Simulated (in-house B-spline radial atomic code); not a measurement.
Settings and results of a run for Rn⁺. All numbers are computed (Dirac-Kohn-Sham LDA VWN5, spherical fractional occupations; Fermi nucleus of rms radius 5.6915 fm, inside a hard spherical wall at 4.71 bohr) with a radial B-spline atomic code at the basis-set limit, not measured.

Command:
```bash
python run_scf.py task.json out
```
Settings (nuclear radius in fm, mass in u):
```
Z                86
configuration    [Xe] 4f14 5d9 6s2 6p5 6f1
hamiltonian      dirac
method           lda,vwn
spin_polarised   False
nucleus          fermi
rms_radius       5.6915
atomic_mass      222.01758
speed_of_light   137.035999084
wall_radius      4.71
```

Output (hartree, bohr):
```
 radial grid: 61 intervals, B-splines of order 8, outer radius 4.71 bohr

 iter        energy (Eh)    residual
    1      -23595.219301    1.14e+00
    2      -23595.987920    1.54e-01
    3      -23596.257618    3.15e-02
    4      -23596.262116    1.42e-02
    5      -23596.262606    1.94e-03
    6      -23596.262656    5.49e-04
    7      -23596.262660    2.85e-05
    8      -23596.262660    1.11e-05
    9      -23596.262660    1.67e-07

 total energy                    -23596.26266
 kinetic                           27946.2102
 electron-nucleus                 -60079.9296
 Hartree                            8948.7418
 exchange-correlation               -411.2850

 first-order corrections (not in the total)
   Gaunt                            32.8860
   retardation                      -3.4862
   frequency dependence             -0.7077
   self-energy                      25.4615
   Uehling                          -5.7540
   Wichmann-Kroll                    0.2822

 orbital      occ     eigenvalue          <r>       <r^2>       <1/r>     <1/r^3>     <1/r^2>       r_max    small
 1s1/2      2.000     -3612.3111    0.0150562 0.000315817     109.088           -     30978.3    0.009135  1.09e-01
 2s1/2      2.000      -657.7394    0.0625675  0.00470329     27.2152           -     4655.22      0.0537  2.53e-02
 2p1/2      2.000      -633.4115    0.0510424  0.00327975     27.1938           -     1479.12      0.0389  2.55e-02
 2p3/2      4.000      -532.4403    0.0604645  0.00445368     21.0785     27686.7     609.028     0.04709  2.21e-02
 3s1/2      2.000      -161.6897     0.162686   0.0304311     9.95874           -     1083.72      0.1512  8.59e-03
 3p1/2      2.000      -150.5379     0.153303   0.0274938      9.8781           -     354.122      0.1404  8.55e-03
 3p3/2      4.000      -127.7047     0.170405    0.033737     8.26952     6667.85     148.003      0.1568  7.56e-03
 3d3/2      4.000      -109.3906     0.147523   0.0255423     8.17436     1178.18     84.0315      0.1212  7.45e-03
 3d5/2      6.000      -104.6052     0.152657   0.0272219     7.82867     940.295     75.5565      0.1257  7.20e-03
 4s1/2      2.000       -38.9244     0.356774    0.143851     4.25224           -     288.409      0.3382  3.03e-03
 4p1/2      2.000       -33.9935     0.356399    0.144708     4.14639           -     92.9388      0.3347  2.94e-03
 4p3/2      4.000       -28.2441     0.391829    0.174468      3.5878     1688.79     39.0975      0.3676  2.55e-03
 4d3/2      4.000       -20.2097     0.392504    0.177804     3.40058     274.896     21.0365       0.357  2.34e-03
 4d5/2      6.000       -19.1379     0.403544    0.187709     3.27882     213.895     18.8983      0.3668  2.25e-03
 5s1/2      2.000        -7.9054     0.767571    0.659361     1.82955           -     68.3295      0.7197  8.93e-04
 5p1/2      2.000        -6.1048     0.808138    0.734523     1.71522           -     20.7113      0.7472  8.05e-04
 5p3/2      4.000        -4.8826     0.891546    0.893824     1.51095     356.202     8.81091      0.8209  6.80e-04
 4f5/2      6.000        -8.6362     0.404208    0.193509     2.97586     49.7174     10.8526      0.3181  1.90e-03
 4f7/2      8.000        -8.3771     0.409996    0.198972     2.92998      46.892     10.4909      0.3226  1.86e-03
 5d3/2      3.600        -2.2822      1.04533     1.24856     1.26443     44.0001     3.86491      0.9163  4.95e-04
 5d5/2      5.400        -2.1141      1.07875     1.33019     1.21957     33.6436     3.45656      0.9429  4.68e-04
 6s1/2      2.000        -1.1970      1.79288     3.59012    0.729224           -     11.9493       1.617  1.86e-04
 6p1/2      1.667        -0.7413      2.03144      4.5992    0.633166           -     3.10207       1.812  1.42e-04
 6p3/2      3.333        -0.5706      2.22957     5.49425    0.565424     49.3169     1.35334       2.026  1.17e-04
 6f5/2      0.429         0.7966      2.59635     8.14276    0.573681     2.40016    0.723347       3.495  1.57e-04
 6f7/2      0.571         0.8087      2.59149     8.11864    0.573229     2.30753     0.71441       3.504  1.57e-04
```

Cost of the run: 0.99 s on 1 thread of Intel(R) Xeon(R) Platinum 8375C CPU @ 2.90GHz (shared host).

For the Dirac Hamiltonian the kinetic term is c α·p + (β - 1)c².
